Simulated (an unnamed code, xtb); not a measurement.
PBE against CCSD(T) for [HOSn]+, multiplicity 1. Each level is taken at its own relaxed geometries (xtb for GFN1-xTB, GFN2-xTB; the unnamed code for the rest; where no basis is named, def2-TZVP with def2 ECPs; correlated levels with the program's default frozen cores; DFT functionals carry a dispersion term only where D3 is named).

The structure compared is the lowest at CCSD(T) among those that both levels reach and that pass the checks made (modes over 15 cm⁻¹, clear bonding, no singlet with degenerate open orbitals and, where defined, T1 under 0.022 for singlets or 0.03 for open shells and <S²> within 0.1 of the pure value). Its geometry at CCSD(T):

```xyz
3

O     -0.2983     0.0204     0.0109
Sn     1.5601    -0.0773    -0.0500
H     -1.2617     0.0570     0.0391
```
Charge +1, spin multiplicity 1.

```tsv
quantity	GFN1-xTB	GFN2-xTB	PBE	MP2	CCSD(T)	PBE − CCSD(T)
mean O–H bond (Å)	0.957	0.976	0.973	0.967	0.965	+0.008
mean O–Sn bond (Å)	1.867	1.945	1.886	1.860	1.862	+0.024
highest mode (cm⁻¹)	3688	3342	3725	3816	3848	-123
harmonic zero-point energy (kcal/mol)	8.15	6.85	6.50	6.91	6.80	-0.30
```

The ab initio and DFT runs are restricted. Only some starts were tried; other isomers or loose complexes may lie lower. Modes are matched by rank, not by symmetry. 

CCSD(T) is a level with limits of its own, so these are differences from it and not errors. Differences are taken before rounding.
CCSD(T): Frozen orbitals beyond the core potentials: 5.
Bonds are judged by distance (1.2 times the sum of covalent radii, 1.32 for bridging hydrogen, 1.5 where pieces are held stiffly; atoms across a flat four-ring of two O, N, S or halogen bridges, and doubly bridged s-block atoms, are not joined).
